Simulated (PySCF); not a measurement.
A geometry optimisation on `[Cl][Au]<-[n]1ccc[nH]1` (Au(pzH)Cl).

Method: PBE0-D3(BJ)/def2-SVP geometry optimisation, gas phase, def2 core potentials past Kr (PySCF 2.14.0). Start geometry: GFN2-xTB. The input is one job of a driver script: a line of settings, then coordinates in Å.

Input:
```
{"job": {"xc": "PBE0", "basis": "def2-SVP", "d3": "d3bj", "grid": 1, "maxiter": 30, "shake": 0.03, "kind": "geom"}, "charge": 0, "multiplicity": 1}
Au    -0.010120    -0.003430    -2.600170
N     -0.068770     0.041310    -0.560660
C     -0.841540     0.751210     0.269960
C     -0.343450     0.432080     1.598780
C      0.534000    -0.548870     1.461490
N      0.734990    -0.706120     0.172720
H     -1.476500     1.455480    -0.059830
H     -0.815570     0.843580     2.492140
H      1.087490    -1.048680     2.296980
H      1.389570    -1.355980    -0.235670
Cl    -0.092040     0.053920    -4.804840
```

Output:
```
step   0  E = -821.48111070  max force = 0.095002
step   1  E = -821.47940599  max force = 0.066838
step   2  E = -821.49809991  max force = 0.028024
step   3  E = -821.49908271  max force = 0.020207
step   4  E = -821.50049311  max force = 0.013266
step   5  E = -821.50144770  max force = 0.002603
step   6  E = -821.50158312  max force = 0.000684
step   7  E = -821.50159685  max force = 0.000404
optimisation converged
```

Energies in Eh; «max force» is the largest Cartesian gradient component in Eh/bohr.

**Question.** How much energy does the optimisation release, in kcal/mol?

**Answer.** E(step 0) − E(last step) = 0.020486 Eh, which is 12.9 kcal/mol.

Summary of the converged run: final energy -821.50160 Eh after 7 steps; dipole 9.48 D.

**Question.** Give the final coordinates.

**Answer.** 0.059 Å rms from the input after alignment:
```
atom  x, y, z in Å
Au1   -0.0525    0.0251   -2.6009
N2    -0.0545    0.0502   -0.5546
C3    -0.7777    0.7675    0.3035
C4    -0.4272    0.4385    1.6224
C5     0.5546   -0.5282    1.4991
N6     0.7435   -0.7242    0.1815
H7    -1.5080    1.4830   -0.0675
H8    -0.8376    0.8474    2.5413
H9     1.1270   -1.0790    2.2417
H10    1.3805   -1.3615   -0.2815
Cl11  -0.0500   -0.0043   -4.8542
```

On an Arm Neoverse V1 with one thread, shared host with 64 logical CPUs at a one-minute load of 144, this took 88 s and 0.54 GiB of memory at its peak.
Labels such as C1 count atoms from 1, the log's own numbers from 0.
